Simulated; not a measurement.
Reactions of CH7AlOSi, SMILES `C[SiH2][AlH][OH]`.

Calculated with an electronic-structure code (gas phase, PBE0-D4/def2-TZVP geometries, no zero-point term in ΔE). CCSD(T)/CBS is the MP2 limit (def2-TZVPP, def2-QZVPP) plus CCSD(T) − MP2 in def2-TZVPP, frozen cores. This one scheme is used for every species. DFT in def2-TZVPP. Triplets are unrestricted, without spin–orbit coupling. def2 core potentials past Kr. For Se, Sn outer-core shells are correlated without core-valence functions, which leaves a few kJ/mol of doubt a bond. Scalar relativity is left out up to krypton. One conformer a species, not always the lowest.

| reaction | PBE-D4 (kcal/mol) | CCSD(T)/CBS(def2) (kcal/mol) |
| --- | --- | --- |
| `C[SiH2][AlH][OH]` + H₂O → `[OH][AlH][SiH2]O` + CH₄ | -17.5 | -18.5 |
| `C[SiH2][AlH][OH]` → `[CH3][AlH][OH]` + `[SiH2]` | 58.7 | 55.2 |
| `C[SiH2][AlH][OH]` + H₂Se → `[OH][AlH][SiH2][SeH]` + CH₄ | -18.7 | -18.8 |
| `C[SiH2][AlH][OH]` + `OB(O)S` → `C[SiH2]SB(O)O` + `[OH][AlH2]` | -13.9 | -17.0 |
| `C[SiH2][AlH][OH]` + `BCC(N)F` → `C[SiH2]C(N)F` + `B[CH2][AlH][OH]` | -10.0 | -10.2 |
| `C[SiH2][AlH][OH]` + `[SnH4]` → `C[SiH2][AlH][SnH3]` + H₂O | 19.4 | 20.8 |
| `C[SiH2][AlH][OH]` + `CNC` → `C[SiH2]N(C)C` + `[OH][AlH2]` | -6.9 | -11.4 |
| `C[SiH2][AlH][OH]` → `[CH2]` (triplet) + `[OH][AlH][SiH3]` | 114.1 | 112.6 |
| `C[SiH2][AlH][OH]` + `N[SiH3]` → `[OH][AlH][NH][SiH3]` + `C[SiH3]` | -20.6 | -25.5 |
| `C[SiH2][AlH][OH]` + `C=CS` → `C=[C](S)[AlH][OH]` + `C[SiH3]` | -1.9 | -4.8 |

Largest T1 diagnostic: 0.014, for `[SiH2]`.

Wall-clock times of runs on species here (3 to 16 atoms): PBE-D4/def2-TZVPP single point (25 runs), 0.25 to 3.8 s each on 2 to 4 threads, plus one NVIDIA H100 GPU for 2 of the runs; PBE0-D4/def2-TZVP vibrational analysis (21 runs), 0.8 s to 2.4 min each on 2 to 4 threads, plus one NVIDIA H100 GPU for one of the runs. They ran on various AMD EPYC, Arm Neoverse and Intel Xeon processors (where recorded). Some hosts and some GPUs were shared, so the times are rough. The program was a development build.
